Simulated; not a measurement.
Results of a calculation; reference values are marked as such.
Nd+, configuration [Xe] 4f4 6s1.

Level of theory: Dirac Kohn-Sham, LDA (Slater exchange, Perdew-Wang correlation), spin-unpolarised, spherical densities, finite nucleus; open shells are shared between the two j in proportion to 2j + 1; Fermi nuclear charge, rms radius 4.9123 fm (a radial shooting solver on a logarithmic mesh with Libxc functionals).

Energy parts (eV):
| part | energy |
|---|---|
| total | -261834.36 |
| kinetic | 282268.04 |
| electron-nucleus | -639558.85 |
| Hartree | 101333.87 |
| exchange-correlation | -5877.43 |

Orbitals (lengths in bohr, moments of r in powers of bohr; <r^-3> diverges for s and p1/2; r(90%) holds 90 % of the orbital's charge):
orbital     occ.  eigenvalue (eV)  <r^-3>      <r^2>  r(90%)      <r>
1s1/2          2        -43320.14       -  0.0007611  0.0427  0.02365
2s1/2          2        -7009.935       -    0.01199   0.156   0.1006
2p1/2          2        -6635.475       -   0.008757   0.139  0.08425
2p3/2          4        -6116.060    7944    0.01001   0.147  0.09066
3s1/2          2        -1524.952       -    0.08116   0.391   0.2663
3p1/2          2        -1364.580       -    0.07610   0.384   0.2558
3p3/2          4        -1260.943    1631    0.08348   0.402   0.2683
3d3/2          4        -980.4257   270.0    0.06767   0.375   0.2395
3d5/2          6        -957.9975   243.8    0.06975   0.380   0.2434
4s1/2          2        -307.5649       -     0.4171   0.874   0.6076
4p1/2          2        -247.0399       -     0.4432   0.909   0.6239
4p3/2          4        -224.4204   356.5     0.4845   0.950   0.6525
4d3/2          4        -124.7426   49.17     0.5721    1.06   0.7018
4d5/2          6        -120.7486   43.87     0.5888    1.07   0.7120
4f5/2    1.71429          -8.1420   5.006      1.661    1.94    1.094
4f7/2    2.28571          -7.7345   4.828      1.732    1.99    1.114
5s1/2          2         -46.5567       -      2.438    2.12    1.472
5p1/2          2         -30.3354       -      3.141    2.44    1.663
5p3/2          4         -27.2546   47.91      3.503    2.58    1.755
5d3/2          0          -7.6554   2.673      9.535    4.47    2.834
5d5/2          0          -7.4445   2.332      9.941    4.56    2.894
6s1/2          1          -8.4466       -      17.68    5.73    3.970
6p1/2          0          -5.5983       -      26.41    7.02    4.850
6p3/2          0          -5.2833   5.012      28.70    7.31    5.059

The highest occupied level is 4f7/2 at -7.735 eV. For comparison, the ionisation energy in NIST's Atomic Spectra Database is 10.78 eV (semi-empirical). In exact Kohn-Sham theory the highest level is minus the ionisation energy, but local and semilocal functionals leave it too shallow, through self-interaction and a potential that decays too fast; potentials with the right tail come closer. The electron density at the nucleus is 4.518e+05 e/bohr^3. The density falls to 0.001 e/bohr^3 at r = 4.59 bohr. Summed over all electrons, <r^2> = 60.55 bohr^2, which gives a Langevin (diamagnetic) susceptibility term of -48 x 10^-6 cm^3/mol.

Beside tabulated values, note that spin-unpolarised runs miss the spin-polarisation part of the exchange energy of open shells.

Cost: the calculation behind this took 0.17 s on one thread (processor not recorded).
